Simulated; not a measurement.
The numbers below are computed, except where a source is named.
Q: Species: Ac4+. Configuration: [Hg] 6p5. Code: a radial shooting solver on a logarithmic mesh with Libxc functionals. Model: scalar-relativistic Kohn-Sham, AM05, spin-unpolarised, spherical densities, point nucleus. Some entries of the table are withheld. Estimate them.

orbital  occ.  eigenvalue (Ry)  <r^2> (bohr^2)
1s          2        -7870.593       0.0002869
2s          2        -1455.217        0.004308
2p          6        -1222.176        0.003793
3s          2        -364.8210         0.02761
3p          6        -299.5996             (1)
3d         10              (2)         0.02432
4s          2        -92.54787             (3)
4p          6        -71.22226          0.1494
4d         10        -48.83042          0.1640
4f         14        -24.72277             (4)
5s          2        -21.90195          0.5688
5p          6              (5)          0.7254
5d         10         -8.45788           1.042
6s          2         -5.46493           2.725
6p          5         -3.86286           3.883

A: 
(1) 3p <r^2> (bohr^2): 0.02928
(2) 3d eigenvalue (Ry): -240.2281
(3) 4s <r^2> (bohr^2): 0.1287
(4) 4f <r^2> (bohr^2): 0.1687
(5) 5p eigenvalue (Ry): -15.44805

The calculation behind this took 0.32 s (wall time) on one thread (processor not recorded).
